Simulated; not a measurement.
Bh I, configuration [Rn] 5f14 6d5 7s2 (the NIST ground configuration).

All-electron calculation, Dirac Kohn-Sham, LDA (Slater exchange, Perdew-Wang correlation), spin-unpolarised, spherical densities, finite nucleus; open shells are shared between the two j in proportion to 2j + 1; Fermi nuclear charge, rms radius 5.97 fm (estimated from 0.836 A^(1/3) + 0.57 fm). Program: a radial shooting solver on a logarithmic mesh with Libxc functionals.

Energy parts (eV):
part                       energy
total                 -1136691.49
kinetic                1545835.75
electron-nucleus      -3077705.69
Hartree                 412063.18
exchange-correlation    -16884.74

Orbitals (lengths in bohr, moments of r in powers of bohr; <r^-3> diverges for s and p1/2; r(90%) holds 90 % of the orbital's charge):
| orbital | occ. | eigenvalue (eV) | <r^-3> | r(90%) |
|---|---|---|---|---|
| 1s1/2 | 2 | -169127.3 | - | 0.0202 |
| 2s1/2 | 2 | -33610.91 | - | 0.0707 |
| 2p1/2 | 2 | -32680.45 | - | 0.0600 |
| 2p3/2 | 4 | -24299.03 | 62060 | 0.0767 |
| 3s1/2 | 2 | -8880.545 | - | 0.172 |
| 3p1/2 | 2 | -8431.397 | - | 0.164 |
| 3p3/2 | 4 | -6426.564 | 16490 | 0.195 |
| 3d3/2 | 4 | -5718.388 | 2979 | 0.173 |
| 3d5/2 | 6 | -5356.176 | 2063 | 0.181 |
| 4s1/2 | 2 | -2462.079 | - | 0.357 |
| 4p1/2 | 2 | -2246.093 | - | 0.355 |
| 4p3/2 | 4 | -1685.449 | 4718 | 0.413 |
| 4d3/2 | 4 | -1346.282 | 827.0 | 0.411 |
| 4d5/2 | 6 | -1251.457 | 553.1 | 0.426 |
| 4f5/2 | 6 | -804.6751 | 148.0 | 0.412 |
| 4f7/2 | 8 | -777.3314 | 135.2 | 0.419 |
| 5s1/2 | 2 | -603.6685 | - | 0.700 |
| 5p1/2 | 2 | -509.7991 | - | 0.721 |
| 5p3/2 | 4 | -354.7822 | 1295 | 0.840 |
| 5d3/2 | 4 | -217.6027 | 200.6 | 0.918 |
| 5d5/2 | 6 | -195.1628 | 131.0 | 0.957 |
| 6s1/2 | 2 | -96.9945 | - | 1.49 |
| 6p1/2 | 2 | -65.9627 | - | 1.64 |
| 6p3/2 | 4 | -38.1855 | 213.8 | 2.03 |
| 5f5/2 | 6 | -38.0125 | 23.12 | 1.26 |
| 5f7/2 | 8 | -33.9174 | 20.58 | 1.30 |
| 7s1/2 | 2 | -7.5078 | - | 4.24 |
| 6d3/2 | 2 | -5.7265 | 15.93 | 3.26 |
| 6d5/2 | 3 | -4.0649 | 9.157 | 3.64 |

The highest occupied level is 6d5/2 at -4.065 eV. The density falls to 0.001 e/bohr^3 at r = 4.73 bohr. Summed over all electrons, <r^2> = 84.81 bohr^2, which gives a Langevin (diamagnetic) susceptibility term of -67.2 x 10^-6 cm^3/mol. The electron density at the nucleus is 2.234e+07 e/bohr^3. For comparison, the ionisation energy in NIST's Atomic Spectra Database is 7.7 eV (semi-empirical). In exact Kohn-Sham theory the highest level is minus the ionisation energy, but local and semilocal functionals leave it too shallow, through self-interaction and a potential that decays too fast; potentials with the right tail come closer.

Beside tabulated values, note that spin-unpolarised runs miss the spin-polarisation part of the exchange energy of open shells.

Timing: the calculation behind this took 0.17 s on one thread (processor not recorded).
